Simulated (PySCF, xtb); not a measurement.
Si(F)(Me)2(NH2) (C₂H₈FNSi), SMILES C[Si](C)(N)F. The values are those of a single conformer.

Harmonic wavenumbers (cm⁻¹) from xtb with GFN2-xTB at its own minimum, in rising order: 76, 93, 133, 160, 188, 213, 247, 255, 471, 649, 757, 758, 786, 795, 818, 841, 887, 941, 1381, 1384, 1484, 1485, 1489, 1489, 1511, 3035, 3042, 3046, 3049, 3052, 3054, 3483, 3533.

Task: What does ωB97X-D3(BJ)/def2-SVP (PySCF) give at its own minimum? (Estimate from the structure and the level; the computed values follow.)

Result: 135, 147, 185, 186, 255, 279, 299, 309, 427, 648, 686, 725, 778, 786, 797, 894, 896, 941, 1291, 1293, 1437, 1439, 1445, 1448, 1558, 3069, 3070, 3169, 3169, 3175, 3176, 3619, 3713. Paired by order, the mean absolute difference is 59 cm⁻¹ and the zero-point energies are 63.7 and 65.0 kcal/mol.
